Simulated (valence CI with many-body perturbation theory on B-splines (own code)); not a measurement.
**Mc XXXIII: electric-dipole lines**

Computed by valence CI with perturbative core correlation (CI+MBPT): five valence electrons over a frozen Dirac-Fock core [Xe] 4f14 5d10, radial functions for each j: 7 s, 7 p, 7 d, 7 f, 4 g, 2 h, with the one-electron correlation potential Σ1 (screened to all orders), the two-electron term Σ2, the three-electron term Σ3, Breit, model QED; selected single and double excitations, second order for the rest, scaled by the run's own slope (own B-spline code, finite nucleus).

No measured spectrum was set against this ion. As an estimate, large intervals hold to a few tenths of a per cent, small ones and those within an open d or f shell to about a per cent. Among the levels kept, up to 990 cm⁻¹ of a level comes from second order outside the variational space, and about a tenth of that is noise between levels of different J, which matters for small intervals. The start configuration was taken from a lighter ion of the sequence.

Lines 151 to 200 of 524 in falling wavelength, among levels below 36.400 eV, chosen from the strongest by gf and those to the six lowest levels. Wavelengths and rates use the calculated energies. Electric multipoles are in the length gauge, E1 and E2 with the static RPA response of the core. Weak lines are less certain than strong ones. Lines between different terms over intervals too small for the method are left out, as are lines whose strength nearly cancels. Where a level lies close to another of its J and parity, the split of strength between their lines is uncertain. The highest levels of a list are the least certain.

Levels are named by their leading jj configuration (3d3/2^4 stands for four electrons in 3d with j = 3/2), which in mixed levels can hold well under half, so a name can repeat and another be missing. Letters in brackets count levels of one name in rising energy.

```csv
λ vac (Å),Upper,Lower,A (s⁻¹),S (a.u.)
1176,(5f5/2^3 5f7/2 6s) J=13/2 [b],(5f5/2^4 5f7/2) J=13/2,1.62e+04,1.81e-04
1171,(5f5/2^3 5f7/2 6s) J=9/2 [c],(5f5/2^4 5f7/2) J=9/2 [b],2.59e+04,2.05e-04
1171,(5f5/2^2 5f7/2^3) J=5/2 [d],(5f5/2^3 5f7/2 6s) J=5/2 [c],1.23e+04,5.85e-05
1165,(5f5/2^2 5f7/2^2 6s) J=13/2 [e],(5f5/2^3 5f7/2^2) J=11/2 [d],1.18e+04,1.29e-04
1160,(5f5/2^2 5f7/2^2 6s) J=13/2 [c],(5f5/2^3 5f7/2^2) J=13/2 [c],1.30e+04,1.40e-04
1154,(5f5/2^2 5f7/2^2 6s) J=13/2 [f],(5f5/2^3 5f7/2^2) J=11/2 [e],8.82e+03,9.36e-05
1150,(5f5/2^3 5f7/2 6s) J=15/2 [b],(5f5/2^4 5f7/2) J=13/2,1.18e+04,1.42e-04
1148,(5f5/2^2 5f7/2^2 6s) J=17/2 [b],(5f5/2^3 5f7/2^2) J=19/2,4.15e+03,5.58e-05
1146,(5f5/2^2 5f7/2^3) J=9/2 [g],(5f5/2^3 5f7/2 6s) J=9/2 [d],6.83e+03,5.07e-05
1140,(5f5/2^2 5f7/2^3) J=11/2 [g],(5f5/2^3 5f7/2 6s) J=11/2 [c],1.73e+04,1.52e-04
1140,(5f5/2^2 5f7/2^3) J=7/2 [g],(5f5/2^3 5f7/2 6s) J=9/2 [d],1.80e+04,1.05e-04
1138,(5f5/2^2 5f7/2^2 6s) J=5/2 [f],(5f5/2^3 5f7/2^2) J=5/2 [e],2.85e+04,1.25e-04
1134,(5f5/2^3 5f7/2 6s) J=9/2 [f],(5f5/2^3 5f7/2^2) J=7/2 [a],7.07e+03,5.08e-05
1132,(5f5/2^2 5f7/2^2 6s) J=5/2 [f],(5f5/2^3 5f7/2^2) J=7/2 [e],1.55e+04,6.67e-05
1125,(5f5/2^2 5f7/2^2 6s) J=11/2 [g],(5f5/2^3 5f7/2^2) J=13/2 [d],1.22e+04,1.03e-04
1123,(5f5/2^2 5f7/2^2 6s) J=5/2 [b],(5f5/2^3 5f7/2^2) J=5/2 [b],3.69e+04,1.55e-04
1119,(5f5/2^2 5f7/2^3) J=15/2 [c],(5f5/2^3 5f7/2 6s) J=17/2,2.27e+04,2.51e-04
1118,(5f5/2^2 5f7/2^3) J=7/2 [h],(5f5/2^3 5f7/2 6s) J=9/2 [d],9.63e+03,5.31e-05
1115,(5f5/2^3 5f7/2 6s) J=9/2 [d],(5f5/2^4 5f7/2) J=9/2 [b],1.92e+04,1.31e-04
1114,(5f5/2^2 5f7/2^2 6s) J=13/2 [e],(5f5/2^3 5f7/2^2) J=15/2 [c],1.83e+04,1.75e-04
1111,(5f5/2^3 5f7/2 6s) J=3/2 [d],(5f5/2^4 5f7/2) J=5/2 [b],3.35e+04,9.07e-05
1110,(5f5/2^3 5f7/2^2) J=5/2 [d],(5f5/2^4 6s) J=3/2,1.21e+04,4.91e-05
1110,(5f5/2^2 5f7/2^3) J=13/2 [c],(5f5/2^3 5f7/2 6s) J=13/2 [b],1.00e+04,9.45e-05
1109,(5f5/2^2 5f7/2^2 6s) J=9/2 [f],(5f5/2^3 5f7/2^2) J=7/2 [c],2.42e+04,1.63e-04
1109,(5f5/2^2 5f7/2^3) J=7/2 [b],(5f5/2^3 5f7/2 6s) J=9/2 [b],1.22e+04,6.58e-05
1108,(5f5/2^2 5f7/2^2 6s) J=15/2 [c],(5f5/2^3 5f7/2^2) J=17/2 [b],1.64e+04,1.76e-04
1105,(5f5/2^3 5f7/2 6s) J=5/2 [f],(5f5/2^3 5f7/2^2) J=7/2 [a],1.19e+04,4.74e-05
1101,(5f5/2^2 5f7/2^2 6s) J=7/2 [g],(5f5/2^3 5f7/2^2) J=5/2 [e],1.04e+04,5.47e-05
1101,(5f5/2^3 5f7/2^2) J=3/2 [c],(5f5/2^4 6s) J=5/2,2.26e+04,5.94e-05
1097,(5f5/2^3 5f7/2 6s) J=5/2 [a],(5f5/2^4 5f7/2) J=3/2 [a],3.22e+03,1.26e-05
1096,(5f5/2^2 5f7/2^2 6s) J=7/2 [g],(5f5/2^3 5f7/2^2) J=7/2 [e],9.28e+03,4.82e-05
1095,(5f5/2^2 5f7/2^2 6s) J=7/2 [g],(5f5/2^3 5f7/2^2) J=9/2 [e],1.19e+04,6.17e-05
1094,(5f5/2^2 5f7/2^2 6s) J=9/2 [d],(5f5/2^3 5f7/2^2) J=9/2 [d],2.67e+04,1.72e-04
1093,(5f5/2^3 5f7/2 6s) J=3/2 [a],(5f5/2^4 5f7/2) J=5/2 [a],5.83e+03,1.50e-05
1090,(5f5/2^2 5f7/2^2 6s) J=11/2 [g],(5f5/2^3 5f7/2^2) J=11/2 [e],3.29e+04,2.52e-04
1088,(5f5/2^2 5f7/2^2 6s) J=9/2 [g],(5f5/2^3 5f7/2^2) J=9/2 [e],1.14e+04,7.28e-05
1084,(5f5/2^2 5f7/2^2 6s) J=13/2 [f],(5f5/2^3 5f7/2^2) J=11/2 [d],6.67e+03,5.87e-05
1084,(5f5/2^2 5f7/2^2 6s) J=7/2 [e],(5f5/2^3 6s^2) J=9/2,9.48e+03,4.76e-05
1081,(5f5/2^2 5f7/2^2 6s) J=9/2 [a],(5f5/2^3 5f7/2^2) J=7/2 [a],9.53e+03,5.94e-05
1077,(5f5/2^3 5f7/2 6s) J=7/2 [a],(5f5/2^4 5f7/2) J=7/2 [a],4.74e+03,2.34e-05
1074,(5f5/2^2 5f7/2^2 6s) J=7/2 [b],(5f5/2^3 5f7/2^2) J=7/2 [b],1.62e+04,7.91e-05
1073,(5f5/2^2 5f7/2^2 6s) J=9/2 [e],(5f5/2^3 5f7/2^2) J=11/2 [c],1.42e+04,8.66e-05
1071,(5f5/2^2 5f7/2^2 6s) J=9/2 [e],(5f5/2^3 5f7/2^2) J=9/2 [d],1.97e+04,1.19e-04
1071,(5f5/2^3 5f7/2^2) J=7/2 [b],(5f5/2^4 6s) J=7/2,1.59e+03,7.70e-06
1068,(5f5/2^2 5f7/2^2 6s) J=9/2 [c],(5f5/2^3 5f7/2^2) J=9/2 [b],7.94e+03,4.77e-05
1066,(5f5/2^2 5f7/2^2 6s) J=13/2 [b],(5f5/2^3 5f7/2^2) J=13/2 [a],1.21e+04,1.02e-04
1066,(5f5/2^2 5f7/2^2 6s) J=7/2 [d],(5f5/2^3 5f7/2^2) J=9/2 [d],2.40e+04,1.15e-04
1063,(5f5/2^2 5f7/2^2 6s) J=11/2 [d],(5f5/2^3 5f7/2^2) J=11/2 [c],2.92e+04,2.07e-04
1057,(5f5/2^3 5f7/2 6s) J=13/2 [b],(5f5/2^4 5f7/2) J=15/2,2.45e+04,2.00e-04
1057,(5f5/2^3 5f7/2 6s) J=5/2 [a],(5f5/2^4 5f7/2) J=5/2 [a],1.02e+03,3.58e-06
```

The run behind this took 21 min on one thread of Intel Xeon at 2.3 GHz. The host was shared with other jobs.
